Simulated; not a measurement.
Correlation energies from several functionals, in hartree. Species: Sn43+ [He] 2s2 2p3; Tl+ [Hg]; La39+ [Ar]; Lr+ [Rn] 5f14 7s2; N [He] 2s2 2p3. Calculated with a radial shooting solver on a logarithmic mesh with Libxc functionals: non-relativistic Kohn-Sham, PBE, spin-polarised, spherical densities, point nucleus. Every spin shell is full or empty, so the densities are truly spherical. Functionals are evaluated on that one density, not self-consistently.

| functional | Sn43+ | Tl+ | La39+ | Lr+ | N |
|---|---|---|---|---|---|
| PW92 | -0.84091 | -8.3944 | -2.1953 | -11.049 | -0.42616 |
| VWN5 | -0.84343 | -8.4284 | -2.2031 | -11.092 | -0.42858 |
| PZ | -0.82643 | -8.4015 | -2.2011 | -11.064 | -0.42060 |
| Wigner | -0.30018 | -4.3375 | -0.99870 | -5.5406 | -0.26713 |
| PBE | -0.22792 | -4.9440 | -0.88641 | -6.6561 | -0.17861 |
| PBEsol | -0.28325 | -5.5322 | -1.0415 | -7.4078 | -0.21466 |
| LYP | -0.28886 | -4.3726 | -0.93730 | -5.6814 | -0.19242 |
| PW91 | -0.30049 | -5.3031 | -1.0402 | -7.1183 | -0.19689 |
| AM05 | -0.75451 | -7.9121 | -2.0096 | -10.468 | -0.37988 |
| OP (B88) | -0.29487 | -4.2870 | -0.94474 | -5.5963 | -0.19313 |
| revTPSS | -0.23805 | -4.9840 | -0.90107 | -6.7017 | -0.19172 |
| SCAN | -0.23887 | -4.9791 | -0.88866 | -6.7308 | -0.18043 |
| r2SCAN | -0.24141 | -4.9950 | -0.89697 | -6.7351 | -0.18149 |
| B95 | -0.39606 | -6.1368 | -1.3365 | -8.3367 | -0.19051 |
| Tao-Mo | -0.20200 | -4.8349 | -0.83647 | -6.5381 | -0.15232 |

Cost: 5 timed runs behind this took 0.1 to 0.4 s of wall time each (median 0.13 s), on one thread (processor not recorded).
